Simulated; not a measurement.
A structure relaxed at PBE0-D4/def2-TZVP, charge 0, multiplicity 1:

| atom | x (Å) | y (Å) | z (Å) |
| --- | --- | --- | --- |
| C1 | 0.643 | 1.954 | 1.602 |
| S2 | 0.919 | 0.211 | 1.173 |
| Si3 | 0.488 | 0.220 | -0.886 |
| Cl4 | 1.911 | 1.205 | -1.973 |
| Cl5 | -1.291 | 1.202 | -1.206 |
| S6 | 0.438 | -1.755 | -1.596 |
| C7 | -1.011 | -2.371 | -0.686 |
| H8 | 1.324 | 2.600 | 1.049 |
| H9 | 0.853 | 2.041 | 2.668 |
| H10 | -0.390 | 2.240 | 1.411 |
| H11 | -0.855 | -2.309 | 0.389 |
| H12 | -1.124 | -3.416 | -0.975 |
| H13 | -1.906 | -1.820 | -0.971 |

(1) Give its formula and SMILES.

(2) Point group (tolerance 0.08 Å, 0.16 Å for H)?

(3) Summarise the bond lengths by kind.

Answers

(1) C2H6Cl2S2Si, `CS[Si](Cl)(Cl)SC`.

(2) C1.

(3) 2 × C–S 1.816 to 1.819 Å; 6 × C–H 1.088 to 1.089 Å; 2 × S–Si 2.099 to 2.104 Å; 2 × Cl–Si 2.044 to 2.057 Å.

All numbers were calculated with an electronic-structure code.

Wall times of runs on this molecule (13 atoms): PBE0-D4/def2-TZVP relaxation, 35 s; PBE0-D4/def2-TZVP vibrational analysis, 1.9 min. They ran on one NVIDIA H100 GPU, with 2 threads of AMD EPYC 7R13. The hosts and some GPUs were shared, and the program was a development build.
